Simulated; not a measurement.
Species: (FGeO1.5)8 cube, charge 0, multiplicity 1, gas phase. Level: PBE0-D3(BJ)/def2-SVP // PBE-D3(BJ)/def2-SVP. The multiplicity was assumed; other spin states weren't computed. The geometry has Oh symmetry (within 0.05 Å) and had no frequency check at the DFT level, so a distortion to lower symmetry isn't ruled out. 1 Ha = 27.2114 eV.

```
state (all at the geometry of the parent)  total energy (Ha)
-----------------------------------------  -----------------
parent, N electrons                             -18311.28193
N − 1 electrons                                 -18310.83738
N + 1 electrons                                 -18311.37038
```

### Question
Work out the vertical ionisation energy, the vertical electron affinity, and from them the chemical potential μ = −(IE + EA)/2, the hardness η = IE − EA and the electrophilicity μ²/(2η).

### Answer
IE = E(N − 1) − E(N) = 0.44455 Ha = 12.10 eV. EA = E(N) − E(N + 1) = 0.08845 Ha = 2.41 eV. Both are measured against an electron at rest far away. Fundamental gap IE − EA = 9.69 eV. The basis has no diffuse functions, which puts the anion too high, so the affinity is too small and the gap too large. μ = −(12.10 + 2.41)/2 = -7.25 eV. η = 9.69 eV. μ²/(2η) = 2.71 eV.
